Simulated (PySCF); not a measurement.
**AtN from Hartree–Fock to correlated methods**

State: ³Σ⁻ (triplet), unpaired electrons π ↑↑. Set-up: At aug-cc-pVDZ-PP with ECP60, N aug-cc-pVDZ; scalar-relativistic core potentials (PySCF 2.14). De refers to At + N in their high-spin ground configurations, without counterpoise correction. The functionals are run spin-unrestricted. A positive dipole means At(−)N(+).

```
       Level  Re (Å)  ωe (cm⁻¹)  De (eV)  μ (D)
        ROHF   2.146        577    -0.65  -1.20
    ROHF-MP2   2.125        548     1.07    n/a
ROHF-SCS-MP2   2.140        533     1.04    n/a
         PBE   2.104        575     2.31  -2.09
      PBEsol   2.089        591     2.49  -2.09
        BP86   2.109        571     2.31  -2.05
      r²SCAN   2.109        564     1.81  -1.82
       B3LYP   2.115        560     1.80  -1.90
        PBE0   2.098        574     1.73  -1.80
```

The bond length runs from 2.089 Å (PBEsol) to 2.146 Å (ROHF). De spans -0.65 eV (ROHF, mean field) to 2.49 eV (PBEsol, GGA).

Correlated steps freeze 5 core orbitals. Correlated levels converge slowly with the basis: in double zeta they bind strong bonds too weakly, by up to about 1 eV, and carry superposition errors of some tenths. These are scalar-relativistic numbers at best; spin–orbit coupling would shift them, the dissociation energy most. A negative De means that the minimum lies above the separated atoms at that level. The state was picked by a PBE0 search and need not be the measured ground state.
